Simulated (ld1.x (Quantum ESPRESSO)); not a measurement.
## Plane-wave convergence, TM potential for radium (Ra)

- Element: radium (Ra)
- Generator: ld1.x (Quantum ESPRESSO) 7.5
- Type: norm-conserving Troullier–Martins (Kleinman–Bylander form)
- Functional: PBE
- Relativity: scalar-relativistic
- Frozen core: [Xe] 4f14 5d10
- Valence charge: 10
- Reference configuration: 6s2 6p6 6d0 7s1 7p0 (charge +1)
- Partial waves: 6s (bound): rc 2.40 bohr; 6p (bound): rc 2.90 bohr; 6d (bound, empty): rc 4.20 bohr
- Local potential: all-electron potential smoothed inside 4.20 bohr (lloc = -1)
- Core correction: a·sin(br)/r model core, default radius (core density twice the valence density)

Occupied shells without a wave of their own: 7s. They enter only through the test configuration that unscreens the potential, and ld1.x also counts them in the model core charge.

The pseudo-atom Hamiltonian at the reference potential is diagonalised in spherical Bessel functions j_l(qr) that vanish at 20 bohr, with q² up to the cutoff. All-electron valence levels (Ry): 6s -2.9874, 7s -0.5664, 6p -1.6314, 7p -0.3422, 6d -0.4499.

Q: How do the lowest levels (Ry) of each channel move with the cutoff, and are there ghosts?

A:

```tsv
cutoff (Ry)	s #1	s #2	p #1	p #2	p #3	d #1	d #2	f #1	f #2	Σ f·Δε (mRy)
8	-2.9015	-0.4433	-1.6239	-0.3132	-0.1036	-0.4497	-0.1376	-0.0899	0.0126	217.2
12	-2.9737	-0.4438	-1.6288	-0.3138	-0.1038	-0.4499	-0.1376	-0.0899	0.0126	42.9
18	-2.9784	-0.4439	-1.6312	-0.3138	-0.1039	-0.4499	-0.1376	-0.0899	0.0126	19.0
25	-2.9842	-0.4439	-1.6313	-0.3138	-0.1039	-0.4499	-0.1376	-0.0899	0.0126	6.8
35	-2.9871	-0.4440	-1.6314	-0.3138	-0.1039	-0.4499	-0.1376	-0.0899	0.0126	0.7
45	-2.9872	-0.4440	-1.6314	-0.3138	-0.1039	-0.4499	-0.1376	-0.0899	0.0126	0.3
400	-2.9874	-0.4440	-1.6314	-0.3138	-0.1039	-0.4499	-0.1376	-0.0899	0.0126	0.0
```

Result: no extra level below or beside the all-electron valence levels (s, p, d, f tested); 10 mRy is reached at 25 Ry and 1 mRy at 35 Ry.

The potential misses its own reference levels by up to 1.7 eV, so it is not fit for use. ld1.x takes every shell without a wave as core, so the model core holds the 7s electrons as well and exchange and correlation see them twice. This cancels in the reference configuration, but the file is broken for other ones, and its errors say nothing about a proper core correction. Its largest configuration-test error is -2747 meV.

Time and hardware: the calculation behind this took 2.3 s of wall time on one thread (processor not recorded).
